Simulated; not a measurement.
Ideal-gas functions of CH3ClN2Si (`N[SiH]1N=C1Cl`) at 500 K and 1 bar, from a frequency run at PBE0-D4/def2-TZVP.

Molar mass 106.59 g/mol, point group C1 (symmetry number 1), electronic degeneracy 1, moments of inertia 49.342, 322.998, 343.454 u Å². Harmonic wavenumbers (cm⁻¹, unscaled): 126, 205, 273, 285, 347, 404, 459, 636, 706, 760, 904, 932, 1125, 1572, 1578, 2292, 3627, 3729.

Use S(trans) = R[1.5 ln M + 2.5 ln T − 1.1517]; rotational temperatures θ = 24.2544 K / I; S(rot) = R[ln(√π/σ · √(T³/θAθBθC)) + 1.5]; for each mode x = 1.438777 ν̃/T, S = R[x/(eˣ − 1) − ln(1 − e⁻ˣ)] and H = RT x/(eˣ − 1); 1 cm⁻¹ = 0.0119627 kJ/mol; R = 8.31446 J/(mol·K).

Task: By hand: the entropy, in J/(mol·K).

Result: Translation 177.8. Rotation: θ = 0.4916, 0.0751, 0.0706 K, giving 119.5. Vibration, mode by mode: 16.80, 12.82, 10.53, 10.19, 8.66, 7.52, 6.58, 4.36, 3.72, 3.29, 2.37, 2.23, 1.43, 0.50, 0.50, 0.09, 0.00, 0.00, in all 91.6. Electronic 0.0. Sum 388.9 J/(mol·K).

Task: By hand: H − E and G − E in kJ/mol, counted from the electronic energy.

Result: Zero-point energy ½ × 19960 × 0.0119627 = 119.4; thermal vibration 25.1; translation, rotation and pV give 4 RT = 16.6. H − E = 161.1 kJ/mol, and G − E = 161.1 − 500 × 388.9/1000 = -33.3 kJ/mol.

Vibration gives 24 % of the entropy, 16.8 J/(mol·K) of it from the mode under 150 cm⁻¹: soft modes count most, and the harmonic formula is weakest for them. The sum counts one conformer and one mirror image; others add a mixing term.

Wall-clock times of runs on this molecule (8 atoms): PBE0-D4/def2-TZVP relaxation, 38 s; PBE0-D4/def2-TZVP vibrational analysis, 2.5 min. They ran on 2 threads of AMD EPYC 7R32. The hosts were shared with other jobs. The program was a development build.
